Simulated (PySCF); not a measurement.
# How methods differ on the excitation energy of At⁺

At⁺ [Xe] 4f14 5d10 6s2 6p4 (3P) → At⁺ [Xe] 4f14 5d10 6s1 6p5 (3P), as a difference of total energies. Computed with PySCF 2.14 in aug-cc-pVTZ-PP with one added diffuse shell each of d, f type with ECP60MDF (6s5p5d3f, 67 functions), with a scalar-relativistic core potential. Correlated levels: valence: 5s2 5p6 5d10 frozen. The calculations carry no spin-orbit coupling.

```json
{"method": "UHF", "excitation energy (eV)": "14.265"}
{"method": "MP2 (valence)", "excitation energy (eV)": "13.353"}
{"method": "SCS-MP2 (valence)", "excitation energy (eV)": "13.215"}
{"method": "CCSD (valence)", "excitation energy (eV)": "11.601"}
{"method": "CCSD(T) (valence)", "excitation energy (eV)": "10.430"}
```

Problem. How much does correlation contribute at CCSD(T) (valence)?

Solution. 10.430 − (14.265) = -3.835 eV, measured against UHF.

Spin-orbit coupling is strong in these open shells (close to jj coupling). The scalar numbers leave it out and a first-order estimate fails, so it can dominate the gap to the real levels.

The coupled-cluster amplitudes are large for the upper state (T1 above 0.03 or a double amplitude above 0.15), so a single reference is strained.
